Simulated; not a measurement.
Values are calculated unless marked as measured or tabulated.
All-electron atom: Bh in [Rn] 5f14 6d4 7s2 7d1 (not the ground configuration). Code: a radial shooting solver on a logarithmic mesh with Libxc functionals. Model: non-relativistic Kohn-Sham, PBE, spin-polarised, spherical densities, point nucleus; open shells are filled with parallel spins first (spin-orbit coupling, left out, can overturn this in heavy ions); relativity is left out, which matters for an element this heavy. Some entries of the table are withheld. Estimate them.

orbital,occ.,eigenvalue (eV),<1/r> (bohr^-1)
1s down,1,-137476.9,106.4
1s up,1,-137476.9,106.4
2s up,1,-24592.68,25.40
2s down,1,-24592.54,25.40
2p up,3,-23914.11,25.46
2p down,3,-23914.00,25.46
3s up,1,-6520.175,10.14
3s down,1,-6520.127,10.14
3p up,3,-6176.817,10.11
3p down,3,-6176.773,10.11
3d up,5,-5535.000,10.08
3d down,5,-5534.921,10.08
4s up,1,-1787.991,4.733
4s down,1,-1787.916,4.733
4p up,3,-1620.954,4.666
4p down,3,-1620.871,4.666
4d up,5,-1307.265,4.538
4d down,5,-1307.162,4.538
4f up,7,-866.1244,4.350
4f down,7,-866.0268,4.350
5s up,1,-418.0013,2.302
5s down,1,-417.8162,2.301
5p up,3,-346.8774,2.217
5p down,3,-346.6955,2.216
5d up,5,-218.6648,2.031
5d down,5,-218.4669,2.032
6s up,1,-67.4884,0.9953
6s down,1,-65.5851,1.005
5f up,7,-59.2088,1.645
5f down,7,-58.7933,1.651
6p up,3,-45.9902,0.8987
6p down,3,-43.7947,0.9074
6d up,4,-13.9985,0.6624
6d down,0,-11.5628,0.6552
7s up,1,(1),0.3773
7s down,1,(2),0.3588
7d up,1,-0.7946,0.1327

Answer. 
(1) 7s up eigenvalue (eV): -8.4492
(2) 7s down eigenvalue (eV): -7.3306

Cost: the calculation behind this took 0.37 s of wall time on one thread (processor not recorded).
